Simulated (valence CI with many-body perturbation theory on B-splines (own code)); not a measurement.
Results of a calculation; reference values are marked as such.
Es60+: what the settings do

Level of theory: valence CI with perturbative core correlation (CI+MBPT): three valence electrons over a frozen Dirac-Fock core [Kr], a basis of 6 s, 6 p, 5 d, 5 f, 1 g functions for each j, with the one-electron correlation potential Σ1, the two-electron term Σ2, the three-electron term Σ3, Breit, model QED; selected CI, second order for the rest (own B-spline code, finite nucleus).

No measured spectrum was set against this ion. As an estimate, large intervals hold to a few tenths of a per cent, small ones and those within an open d or f shell to about a per cent. The list stops below the first excitations out of the core. Only levels of the ground parity were solved; by the run's estimate the other parity begins above the list, which can be wrong where configurations are misplaced.

The reference run has the lowest level (4d3/2^3) J=3/2 and an ionisation energy of 3949.74 eV. Its largest variational space holds 2362 state functions.

Levels are named by their leading jj configuration (3d3/2^4 stands for four electrons in 3d with j = 3/2), which in mixed levels can hold well under half, so a name can repeat and another be missing. Letters in brackets count levels of one name in rising energy.

Changed runs:
A. size limit of the variational space 10000 → 1500; natural orbitals for correlation on → off
B. size limit of the variational space 10000 → 3000; second order for the rest on → off
C. size limit of the variational space 10000 → 6000
D. correlating orbitals by l 3 3 3 3 1 → 0 0 0 0 0 (bad on purpose)

Excitation energies of the reference run in cm⁻¹, and shifts in cm⁻¹:

```csv
Level,Reference,A,B,C,D
(4d3/2^2 4d5/2) J=5/2 [a],650874,-451,0,0,-748
(4d3/2^2 4d5/2) J=3/2,676422,-269,+0.2,0,-323
(4d3/2^2 4d5/2) J=9/2,700631,-271,+0.3,0,-144
(4d3/2^2 4d5/2) J=7/2,703078,-225,+0.4,0,-141
(4d3/2^2 4d5/2) J=1/2,703551,-85,0,0,+70
(4d3/2^2 4d5/2) J=5/2 [b],818786,+514,+0.6,0,+1093
(4d3/2 4d5/2^2) J=7/2 [a],1343080,-555,+0.1,0,-822
(4d3/2 4d5/2^2) J=9/2,1369460,-480,+0.3,0,-561
(4d3/2 4d5/2^2) J=3/2 [a],1389030,-211,0,0,-221
(4d3/2 4d5/2^2) J=1/2,1404070,-87,+0.1,0,+157
(4d3/2 4d5/2^2) J=5/2 [a],1404610,-210,+0.2,0,-142
(4d3/2 4d5/2^2) J=11/2,1414300,-299,+0.4,0,-19
Ionisation energy (eV),3949.74,-0.14,-3e-05,0,-0.20
```

No effect on these energies: C.

Run times: 5 timed runs behind this needed 30 to 47 s of wall time each (median 45 s), on one thread of Arm Neoverse N1. The hosts were shared, so the times are rough.
